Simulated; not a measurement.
Species: Rf. Configuration: [Rn] 5f14 6d2 7s2 (the NIST ground configuration).

Method: non-relativistic Kohn-Sham, Slater X-alpha with alpha = 0.936, spin-polarised, spherical densities, point nucleus; open shells are filled with parallel spins first (spin-orbit coupling, left out, can overturn this in heavy ions); relativity is left out, which matters for an element this heavy; computed with a radial shooting solver on a logarithmic mesh with Libxc functionals.

Energy parts (eV):
| part | energy |
|---|---|
| total | -939491.03 |
| kinetic | 939491.02 |
| electron-nucleus | -2225845.00 |
| Hartree | 366478.37 |
| exchange | -19615.42 |

Orbitals (lengths in bohr, moments of r in powers of bohr; r(max) is where P^2 peaks):
orbital  occ.  eigenvalue (eV)    r(max)      <r>       <r^4>      <r^2>
1s up       1        -129898.1  0.009647  0.01452   1.993e-07  0.0002815
1s down     1        -129898.1  0.009647  0.01452   1.993e-07  0.0002815
2s up       1        -23157.99   0.05198  0.06044  0.00003046   0.004276
2s down     1        -23157.93   0.05198  0.06044  0.00003046   0.004276
2p up       3        -22518.98   0.04014  0.05087  0.00001871   0.003126
2p down     3        -22518.94   0.04014  0.05087  0.00001871   0.003126
3s up       1        -6091.575    0.1393   0.1489   0.0009394    0.02524
3s down     1        -6091.562    0.1393   0.1489   0.0009394    0.02524
3p up       3        -5766.059    0.1301   0.1407   0.0008027    0.02286
3p down     3        -5766.047    0.1301   0.1407   0.0008027    0.02286
3d up       5        -5153.411    0.1008   0.1212   0.0004974    0.01707
3d down     5        -5153.384    0.1008   0.1212   0.0004974    0.01707
4s up       1        -1642.364    0.2986   0.3105     0.01649     0.1083
4s down     1        -1642.329    0.2986   0.3105     0.01649     0.1083
4p up       3        -1484.347    0.2941   0.3078     0.01646     0.1072
4p down     3        -1484.311    0.2941   0.3078     0.01646     0.1072
4d up       5        -1186.470    0.2799   0.2997     0.01594     0.1029
4d down     5        -1186.427    0.2799   0.2997     0.01594     0.1029
4f up       7        -767.1546    0.2314   0.2791     0.01361    0.08981
4f down     7        -767.1181    0.2314   0.2791     0.01361    0.08981
5s up       1        -369.2343    0.5936   0.6195      0.2552     0.4284
5s down     1        -369.1688    0.5937   0.6195      0.2551     0.4283
5p up       3        -302.7280    0.6053   0.6381      0.2947     0.4565
5p down     3        -302.6593    0.6053   0.6381      0.2944     0.4563
5d up       5        -182.9993    0.6324   0.6865      0.4233     0.5340
5d down     5        -182.9083    0.6324   0.6862      0.4218     0.5335
5f up       7         -36.3487    0.7058   0.8612       1.418     0.8777
5f down     7         -36.0524    0.7053   0.8561       1.361     0.8653
6s up       1         -52.9002     1.258    1.387       6.658      2.148
6s down     1         -51.6226     1.253    1.376       6.435      2.113
6p up       3         -33.8237     1.365    1.546       10.84      2.688
6p down     3         -32.2560     1.356    1.530       10.43      2.634
6d up       2          -6.9321     1.781    2.267       65.45      6.020
6d down     0          -4.9158     1.757    2.339       86.22      6.562
7s up       1          -5.1563     3.242    3.731       373.6      15.67
7s down     1          -4.0122     3.461    4.089       564.2      18.95

The highest occupied level is 7s down at -4.012 eV. The configuration is held as typed, so some empty levels lie below it. The density falls to 0.001 e/bohr^3 at r = 5.13 bohr. Virial ratio -V/T = 2.00000. Spin moment in Bohr magnetons: 2. For comparison, the ionisation energy in NIST's Atomic Spectra Database is 6.02 eV (theoretical). In exact Kohn-Sham theory the highest level is minus the ionisation energy, but local and semilocal functionals leave it too shallow, through self-interaction and a potential that decays too fast; potentials with the right tail come closer.

Run time: the run behind this took 0.2 s of wall time on one thread (processor not recorded).
